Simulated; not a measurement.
Results of a calculation; reference values are marked as such.
Mn I, 25 electrons, occupied as [Ar] 3d5 4s2 (the NIST ground configuration).

Code: a radial shooting solver on a logarithmic mesh with Libxc functionals. Model: non-relativistic Kohn-Sham, PBEsol, spin-unpolarised, spherical densities, point nucleus.

Energy parts (hartree):
part                       energy
total                 -1149.43915
kinetic                1148.37924
electron-nucleus      -2732.49515
Hartree                 485.07647
exchange-correlation    -50.39971

Orbitals (lengths in bohr, moments of r in powers of bohr; r(90%) holds 90 % of the orbital's charge):
orbital  occ.  eigenvalue (hartree)   <1/r>  r(90%)       <r^4>
1s          2             -233.9864   24.50   0.110  0.00006616
2s          2             -26.89864   5.217   0.438     0.01552
2p          6             -23.06619   5.167   0.407     0.01170
3s          2              -3.08517   1.639    1.29       1.191
3p          6              -1.99099   1.514    1.40       1.675
3d          5              -0.25846   1.133    2.15       11.92
4s          2              -0.18544  0.4172    4.74       218.4
4p          0              -0.05042  0.2904    7.13        1143

The highest occupied level is 4s at -5.046 eV. The electron density at the nucleus is 1.055e+04 e/bohr^3. Summed over all electrons, <r^2> = 40.70 bohr^2, which gives a Langevin (diamagnetic) susceptibility term of -32.2 x 10^-6 cm^3/mol. Virial ratio -V/T = 2.00092. The density falls to 0.001 e/bohr^3 at r = 4.55 bohr. For comparison, the ionisation energy in NIST's Atomic Spectra Database is 7.434 eV (measured). In exact Kohn-Sham theory the highest level is minus the ionisation energy, but local and semilocal functionals leave it too shallow, through self-interaction and a potential that decays too fast; potentials with the right tail come closer.

Beside tabulated values, note that spin-unpolarised runs miss the spin-polarisation part of the exchange energy of open shells.

Time and hardware: the calculation behind this took 0.09 s (wall time) on one thread (processor not recorded).
